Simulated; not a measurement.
Ideal-gas functions of CH4FNOSi (`O[SiH2]/N=C/F`) at 500 K and 1 bar, from a frequency run at PBE0-D4/def2-TZVP.

Molar mass 93.13 g/mol, point group C1 (symmetry number 1), electronic degeneracy 1, moments of inertia 33.271, 293.698, 311.083 u Å². Harmonic wavenumbers (cm⁻¹, unscaled): 87, 118, 191, 225, 349, 495, 656, 738, 837, 878, 912, 945, 976, 1006, 1141, 1375, 1826, 2228, 2239, 3097, 3919.

Use S(trans) = R[1.5 ln M + 2.5 ln T − 1.1517]; rotational temperatures θ = 24.2544 K / I; S(rot) = R[ln(√π/σ · √(T³/θAθBθC)) + 1.5]; for each mode x = 1.438777 ν̃/T, S = R[x/(eˣ − 1) − ln(1 − e⁻ˣ)] and H = RT x/(eˣ − 1); 1 cm⁻¹ = 0.0119627 kJ/mol; R = 8.31446 J/(mol·K).

Task: By hand: the entropy, in J/(mol·K).

Result: Translation 176.1. Rotation: θ = 0.729, 0.0826, 0.078 K, giving 117.0. Vibration, mode by mode: 19.85, 17.33, 13.39, 12.07, 8.62, 6.04, 4.17, 3.46, 2.76, 2.52, 2.33, 2.16, 2.02, 1.88, 1.38, 0.80, 0.27, 0.10, 0.10, 0.01, 0.00, in all 101.3. Electronic 0.0. Sum 394.4 J/(mol·K).

Task: By hand: H − E and G − E in kJ/mol, counted from the electronic energy.

Result: Zero-point energy ½ × 24238 × 0.0119627 = 145.0; thermal vibration 26.2; translation, rotation and pV give 4 RT = 16.6. H − E = 187.8 kJ/mol, and G − E = 187.8 − 500 × 394.4/1000 = -9.4 kJ/mol.

Vibration gives 26 % of the entropy, 37.2 J/(mol·K) of it from the modes under 150 cm⁻¹: soft modes count most, and the harmonic formula is weakest for them. The sum counts one conformer and one mirror image; others add a mixing term.

Wall-clock times of runs on this molecule (9 atoms): PBE0-D4/def2-TZVP relaxation, 36 s; PBE0-D4/def2-TZVP vibrational analysis, 2.8 min. They ran on 2 threads of Arm Neoverse V1. The hosts were shared with other jobs. The program was a development build.
